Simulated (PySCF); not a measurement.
Cost against size for one kind of job: PySCF 2.14.0, density-fitted response routines, GIAO PBE0/pcSseg-1 NMR shielding, non-relativistic, gas phase; work: shieldings, charges and field gradients. Hardware: one thread of an Arm Neoverse V1, no GPU (shared host). Times come from a shared host and carry two figures at best.

```tsv
species (SMILES)	atoms	electrons	basis functions	SCF cycles	wall time
C[PH2+]CC#N	12	46	127	14	10 s
[BH3-][N+]#C[C@H](C=C)OC	18	60	186	14	44 s
C[Si+](C)CCC1CC1	23	70	218	13	38 s
c1ccc(-c2cccs2)nc1	18	84	229	14	?
COCCC[Si@H](C)[SeH]	22	100	237	12	?
CCC[C@H](C[SeH])O[SiH3]	22	100	237	12	82 s
C[Se][Si@H](O)C(C)(C)C	22	100	237	12	92 s
CO[SiH2][Se]CC(C)C	22	100	237	12	88 s
CO[C@@H](C)C[SiH2][Se]C	22	100	237	12	77 s
```

**Question.** Estimate the withheld figures.

**Answer.** `c1ccc(-c2cccs2)nc1`: 46 s; `COCCC[Si@H](C)[SeH]`: 90 s.

**Question.** With all rows, how does the wall time grow with the number of basis functions N?

**Answer.** A straight line through log(time) against log(N) has slope 3.2 between N = 127 and 237, and the rows scatter about it by a factor of about 1.3 (standard error of the fit). This is a fit to these rows, whose iteration counts differ, not the method's formal scaling.
